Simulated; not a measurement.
Reactions of CH4F2GeOSe, SMILES `C[O][Ge]([F])([F])[SeH]`.

Computed with an electronic-structure code on PBE0-D4/def2-TZVP structures; ΔE is electronic, products minus reactants. CBS: MP2 limit from def2 TZ/QZ plus the TZ coupled-cluster correction, frozen cores. This one scheme is used for every species. DFT in def2-TZVPP. For Ga, Ge, Se outer-core shells are correlated without core-valence functions, which leaves a few kJ/mol of doubt a bond. Scalar relativity is left out up to krypton. Each species was taken in one conformer, which may not be the lowest.

```tsv
reaction	CCSD(T)/CBS(def2) (kJ/mol)
`C[O][Ge]([F])([F])[SeH]` + `CC(O)F` → `CC(O)(F)[SeH]` + `C[O][GeH]([F])[F]`	99
`C[O][Ge]([F])([F])[SeH]` + `[SiH3]N[SiH3]` → `[SiH3]N[SiH2][SeH]` + `C[O][GeH]([F])[F]`	-19
`C[O][Ge]([F])([F])[SeH]` + `C[SiH](F)Cl` → `C[Si](F)(Cl)[SeH]` + `C[O][GeH]([F])[F]`	?
`C[O][Ge]([F])([F])[SeH]` + `C[O][AlH2]` → `C[O][AlH][SeH]` + `C[O][GeH]([F])[F]`	-73
`C[O][Ge]([F])([F])[SeH]` + `[Cl][GaH][Cl]` → `[Cl][Ga]([Cl])[SeH]` + `C[O][GeH]([F])[F]`	?
`C[O][Ge]([F])([F])[SeH]` → `[F][GeH]([F])[SeH]` + `C=O`	154
`C[O][Ge]([F])([F])[SeH]` + `C=CCN` → `C=CC(N)[SeH]` + `C[O][GeH]([F])[F]`	82
`C[O][Ge]([F])([F])[SeH]` + H₂ → `[F][GeH]([F])[SeH]` + CH₃OH	29
```

(1) Fill in the missing values. (Best estimate.)

Largest T1 diagnostic: 0.015, for `C=O`.

## Answers

(1) Computed: `C[O][Ge]([F])([F])[SeH]` + `C[SiH](F)Cl` → `C[Si](F)(Cl)[SeH]` + `C[O][GeH]([F])[F]`: -10.4 kJ/mol; `C[O][Ge]([F])([F])[SeH]` + `[Cl][GaH][Cl]` → `[Cl][Ga]([Cl])[SeH]` + `C[O][GeH]([F])[F]`: -47.8 kJ/mol.

Wall-clock times of runs on species here (2 to 12 atoms): PBE0-D4/def2-TZVPP single point (18 runs), 0.05 to 10 s each on 2 to 4 threads, plus one NVIDIA H100 GPU for one of the runs; PBE0-D4/def2-TZVP vibrational analysis (13 runs), 0.15 s to 5.4 min each on 2 to 4 threads. They ran on various AMD EPYC, Arm Neoverse and Intel Xeon processors (where recorded). Some hosts and some GPUs were shared, so the times are rough. The program was a development build.
